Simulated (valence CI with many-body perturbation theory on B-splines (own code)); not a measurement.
Cf48+: E2, M1 decay

Method: valence CI with perturbative core correlation (CI+MBPT): four valence electrons over a frozen Dirac-Fock core [Kr] 4d10, radial functions for each j: 7 s, 7 p, 7 d, 7 f, 4 g, 2 h, with the one-electron correlation potential Σ1, the two-electron term Σ2, the three-electron term Σ3, Breit, model QED; selected CI, second order for the rest, scaled by the run's own slope (own B-spline code, finite nucleus).

The last digits are not significant, and no measured levels were compared; by estimate large intervals hold to a few tenths of a per cent, small ones and those within an open d or f shell to about a per cent. The list stops below the first excitations out of the core.

Lines 1 to 50 of 120 in falling wavelength, among levels below 272.65 eV, chosen from the decays that carry over 1 % of a level's rate. Wavelengths and rates use the calculated energies. Electric multipoles are in the length gauge, E1 and E2 with the static RPA response of the core. Weak lines are less certain than strong ones. Lines between different terms over intervals too small for the method are left out, as are lines whose strength nearly cancels. Where a level lies close to another of its J and parity, the split of strength between their lines is uncertain.

Levels are named by their leading jj configuration (3d3/2^4 stands for four electrons in 3d with j = 3/2), which in mixed levels can hold well under half, so a name can repeat and another be missing. Letters in brackets count levels of one name in rising energy.

```
λ vac (nm)                      Upper                      Lower  Type   A (s⁻¹)  Branch %
      1703        (4f5/2^3 4f7/2) J=8        (4f5/2^3 4f7/2) J=7    M1  1.74e+00     100.0
      1101        (4f5/2^3 4f7/2) J=7    (4f5/2^3 4f7/2) J=6 [a]    M1  1.18e+01     100.0
     353.3    (4f5/2^3 4f7/2) J=3 [c]    (4f5/2^3 4f7/2) J=4 [c]    M1  3.22e+02       2.7
     252.3  (4f5/2^2 4f7/2^2) J=5 [b]  (4f5/2^2 4f7/2^2) J=4 [a]    M1  1.03e+03       1.5
     236.0    (4f5/2^3 4f7/2) J=6 [a]    (4f5/2^3 4f7/2) J=5 [a]    M1  1.77e+03      99.9
     232.2    (4f5/2^3 4f7/2) J=2 [c]    (4f5/2^3 4f7/2) J=1 [b]    M1  1.39e+03       6.7
     209.9  (4f5/2^2 4f7/2^2) J=8 [b]  (4f5/2^2 4f7/2^2) J=7 [a]    M1  9.06e+02       2.8
     202.9              (4f5/2^4) J=2              (4f5/2^4) J=4    E2  3.65e-02     100.0
     198.4    (4f5/2^3 4f7/2) J=5 [b]    (4f5/2^3 4f7/2) J=6 [a]    M1  3.22e+02       3.0
     172.0    (4f5/2^3 4f7/2) J=4 [b]    (4f5/2^3 4f7/2) J=3 [b]    M1  2.11e+03      26.1
     162.2    (4f5/2^3 4f7/2) J=5 [c]    (4f5/2^3 4f7/2) J=4 [b]    M1  2.10e+03      14.6
     158.5    (4f5/2^3 4f7/2) J=5 [b]    (4f5/2^3 4f7/2) J=4 [a]    M1  1.73e+03      15.9
     151.1    (4f5/2^3 4f7/2) J=3 [c]    (4f5/2^3 4f7/2) J=4 [b]    M1  1.35e+02       1.1
     150.3    (4f5/2^3 4f7/2) J=4 [c]    (4f5/2^3 4f7/2) J=5 [b]    M1  1.03e+03       5.3
     148.0    (4f5/2^3 4f7/2) J=4 [b]    (4f5/2^3 4f7/2) J=3 [a]    M1  4.22e+02       5.2
     144.0    (4f5/2^3 4f7/2) J=1 [b]    (4f5/2^3 4f7/2) J=2 [b]    M1  6.29e+02       1.1
     142.6  (4f5/2^2 4f7/2^2) J=3 [b]    (4f5/2^3 4f7/2) J=3 [c]    M1  6.27e+02       1.1
     134.1  (4f5/2^2 4f7/2^2) J=5 [b]    (4f5/2^3 4f7/2) J=6 [b]    M1  9.54e+02       1.4
     118.4  (4f5/2^2 4f7/2^2) J=6 [b]  (4f5/2^2 4f7/2^2) J=6 [a]    M1  1.49e+03       2.8
     117.1  (4f5/2^2 4f7/2^2) J=2 [b]    (4f5/2^3 4f7/2) J=1 [b]    M1  1.50e+03       1.3
     110.7    (4f5/2^3 4f7/2) J=5 [c]    (4f5/2^3 4f7/2) J=5 [b]    M1  6.56e+02       4.6
     109.0    (4f5/2^3 4f7/2) J=4 [b]    (4f5/2^3 4f7/2) J=4 [a]    M1  5.05e+02       6.3
     107.8    (4f5/2^3 4f7/2) J=5 [b]    (4f5/2^3 4f7/2) J=5 [a]    M1  1.34e+03      12.3
     104.2    (4f5/2^3 4f7/2) J=4 [c]    (4f5/2^3 4f7/2) J=3 [b]    M1  1.14e+04      58.3
     101.6  (4f5/2^2 4f7/2^2) J=3 [b]    (4f5/2^3 4f7/2) J=4 [c]    M1  9.51e+02       1.7
     101.2  (4f5/2^2 4f7/2^2) J=0 [a]    (4f5/2^3 4f7/2) J=1 [b]    M1  3.60e+03      10.5
     96.98              (4f5/2^4) J=0              (4f5/2^4) J=2    E2  6.72e+00     100.0
     88.86    (4f5/2^3 4f7/2) J=2 [c]    (4f5/2^3 4f7/2) J=2 [b]    M1  5.94e+03      28.6
     87.85    (4f5/2^3 4f7/2) J=3 [c]    (4f5/2^3 4f7/2) J=2 [b]    M1  1.15e+03       9.6
     86.50  (4f5/2^2 4f7/2^2) J=4 [b]    (4f5/2^3 4f7/2) J=4 [b]    M1  5.43e+03       6.5
     86.15  (4f5/2^2 4f7/2^2) J=5 [a]    (4f5/2^3 4f7/2) J=5 [b]    M1  1.66e+04      12.5
     85.01    (4f5/2^3 4f7/2) J=6 [b]        (4f5/2^3 4f7/2) J=7    M1  5.43e+02       1.2
     83.59  (4f5/2^2 4f7/2^2) J=6 [a]    (4f5/2^3 4f7/2) J=6 [a]    M1  9.05e+03       6.7
     82.35    (4f5/2^3 4f7/2) J=4 [b]    (4f5/2^3 4f7/2) J=5 [a]    M1  5.19e+02       6.4
     81.29    (4f5/2^3 4f7/2) J=2 [c]    (4f5/2^3 4f7/2) J=3 [b]    M1  7.15e+02       3.4
     80.44    (4f5/2^3 4f7/2) J=3 [c]    (4f5/2^3 4f7/2) J=3 [b]    M1  3.61e+03      30.3
     79.70    (4f5/2^3 4f7/2) J=1 [b]              (4f5/2^4) J=0    M1  5.25e+04      89.8
     79.65    (4f5/2^3 4f7/2) J=1 [a]              (4f5/2^4) J=2    M1  4.08e+04     100.0
     78.91    (4f5/2^3 4f7/2) J=6 [b]    (4f5/2^3 4f7/2) J=6 [a]    M1  6.94e+03      15.9
     77.42    (4f5/2^3 4f7/2) J=2 [c]    (4f5/2^3 4f7/2) J=2 [a]    M1  2.84e+03      13.7
     77.16    (4f5/2^3 4f7/2) J=4 [c]    (4f5/2^3 4f7/2) J=4 [a]    M1  3.68e+03      18.9
     76.65    (4f5/2^3 4f7/2) J=3 [c]    (4f5/2^3 4f7/2) J=2 [a]    M1  5.61e+03      47.1
     75.51    (4f5/2^3 4f7/2) J=2 [c]    (4f5/2^3 4f7/2) J=3 [a]    M1  2.07e+03      10.0
     74.38  (4f5/2^2 4f7/2^2) J=7 [a]        (4f5/2^3 4f7/2) J=7    M1  3.43e+04      37.0
     74.27    (4f5/2^3 4f7/2) J=5 [a]              (4f5/2^4) J=4    M1  9.11e+04     100.0
     73.36  (4f5/2^2 4f7/2^2) J=3 [b]    (4f5/2^3 4f7/2) J=4 [b]    M1  1.76e+04      30.8
     72.40  (4f5/2^2 4f7/2^2) J=2 [a]    (4f5/2^3 4f7/2) J=2 [b]    M1  1.57e+03       1.1
     71.83    (4f5/2^3 4f7/2) J=3 [a]              (4f5/2^4) J=2    M1  4.77e+03      15.2
     71.38  (4f5/2^2 4f7/2^2) J=8 [a]        (4f5/2^3 4f7/2) J=8    M1  5.50e+04      68.2
     71.06    (4f5/2^3 4f7/2) J=5 [c]    (4f5/2^3 4f7/2) J=6 [a]    M1  1.02e+03       7.1
```

Cost: the calculation behind this needed 2.8 min of wall time on one thread of Intel Xeon at 2.3 GHz. The host was shared with other jobs, which can slow a run.
